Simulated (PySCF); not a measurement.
Correlation energy of At²⁺ (astatine, charge +2)

[Xe] 4f14 5d10 6s1 6p4, high-spin 4P determinant (an excited configuration). All numbers are calculated (PySCF 2.14, scalar relativity by spin-free X2C-1e, in aug-cc-pVQZ-DK3 (10s9p7d4f2g, 118 functions)). Frozen: [Xe] 4f14 5d10; 5 electrons correlated.

| level | correlation energy (mhartree) |
| --- | --- |
| CCSD | -98.98 |
| (T) | -10.14 |
| CCSD(T) | -109.12 |

Diagnostics: T1 = 0.017, D1 = 0.0327, largest double amplitude 0.316.

Spin-orbit coupling is strong in this species (close to jj coupling), so the high-spin LS determinant is a model state, not a physical level. A double-excitation amplitude exceeds 0.15, a sign of near-degeneracy.

Cost of the coupled-cluster step: of the order of 13 core-seconds, for 5 correlated electrons.

Spin-orbit coupling is strong in this species, so the high-spin LS determinant is a model state.
